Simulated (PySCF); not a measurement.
Effect of structural changes

Theory: quadratic response CAM-B3LYP/aug-cc-pVDZ first hyperpolarisability, Taylor convention, gas phase (PySCF). Geometry: PBE0-D3(BJ)/def2-SVP.

Each molecule in one low-energy conformer.

(1) How does the norm of the vector part βᵢ = ⅓ Σⱼ (βᵢⱼⱼ + βⱼᵢⱼ + βⱼⱼᵢ) of the static first hyperpolarisability change along this series?
- C=C/C=C/C=C/C=C/N (H replaced by NH2)
- C=C/C=C/C=C/C=C/F (H replaced by F)
- C=C/C=C/C=C/C=C/[SiH3] (H replaced by SiH3)

Answers

(1) 
| molecule | static β vector norm (au) | static β HRS (au) | S1 (eV) |
| --- | --- | --- | --- |
| C=C/C=C/C=C/C=C/N | 3855 | 1582 | 3.93 |
| C=C/C=C/C=C/C=C/F | 1180 | 467 | 4.23 |
| C=C/C=C/C=C/C=C/[SiH3] | 622 | 265 | 4.06 |

The norm of the vector part βᵢ = ⅓ Σⱼ (βᵢⱼⱼ + βⱼᵢⱼ + βⱼⱼᵢ) of the static first hyperpolarisability is lowest for C=C/C=C/C=C/C=C/[SiH3] and highest for C=C/C=C/C=C/C=C/N.

Cost: 3 timed runs behind this (inputs of 18 to 21 atoms) took 72 to 98 s of wall time each, on one thread of Arm Neoverse V1 or Arm Neoverse V2. The hosts were shared, so the times are rough.
